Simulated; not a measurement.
One change: `CO[SiH2][BH][AlH2]` becomes `CO[SiH2][S][GeH3]`.

PBE0-D4/def2-TZVP geometries, multiplicity 1. Each molecule was computed in one conformer, which needn't be the lowest.

Scalar relativity is left out up to krypton.

```json
{"property": "LUMO energy (PBE/def2-TZVPP) / eV", "`CO[SiH2][BH][AlH2]`": "-3.69"}
{"property": "LUMO energy (B3LYP/def2-TZVPP) / eV", "`CO[SiH2][BH][AlH2]`": "-2.89"}
{"property": "LUMO energy (PBE0/def2-TZVPP) / eV", "`CO[SiH2][BH][AlH2]`": "-2.75"}
{"property": "HOMO–LUMO gap (ωB97M-V/def2-TZVPP) / eV", "`CO[SiH2][BH][AlH2]`": "8.49"}
{"property": "size of the dipole moment (B3LYP/def2-TZVPP) / D", "`CO[SiH2][BH][AlH2]`": "1.45"}
{"property": "HOMO–LUMO gap (B3LYP/def2-TZVPP) / eV", "`CO[SiH2][BH][AlH2]`": "4.07"}
```

Task: Give the same properties after the change, and the shifts. (An estimate is asked.)

Result: Computed: 
| property | `CO[SiH2][S][GeH3]` | shift |
| --- | --- | --- |
| LUMO energy (PBE/def2-TZVPP) / eV | -1.05 | 2.64 |
| LUMO energy (B3LYP/def2-TZVPP) / eV | -0.40 | 2.49 |
| LUMO energy (PBE0/def2-TZVPP) / eV | -0.15 | 2.60 |
| HOMO–LUMO gap (ωB97M-V/def2-TZVPP) / eV | 11.20 | 2.71 |
| size of the dipole moment (B3LYP/def2-TZVPP) / D | 2.04 | 0.59 |
| HOMO–LUMO gap (B3LYP/def2-TZVPP) / eV | 6.73 | 2.66 |

With PBE0 the HOMO falls by 0.23 eV and the LUMO rises by 2.60 eV, so the gap widens by about 2.83 eV. PBE moves the HOMO by -0.23 eV and ωB97M-V by -0.28 eV. Dipoles are sizes alone; their direction can turn.

B3LYP here is the variant with VWN-RPA as its local correlation; programs differ in this.

Positive LUMOs are unbound, so they and the gaps depend on the basis.

Wall-clock times of runs on species here (13 atoms): PBE0-D4/def2-TZVPP single point (2 runs), 2.4 to 3.7 s each on 2 to 4 threads, plus one NVIDIA H100 GPU for one of the runs; wB97M-V/def2-TZVPP single point (2 runs), 5.5 to 15 s each on 2 to 4 threads, plus one NVIDIA H100 GPU for one of the runs; PBE0-D4/def2-TZVP relaxation (2 runs), 51 to 68 s each on 2 to 4 threads, plus one NVIDIA H100 GPU for one of the runs. They ran on AMD EPYC 7R13 or Arm Neoverse V1. The hosts and some GPUs were shared with other jobs. The program was a development build.
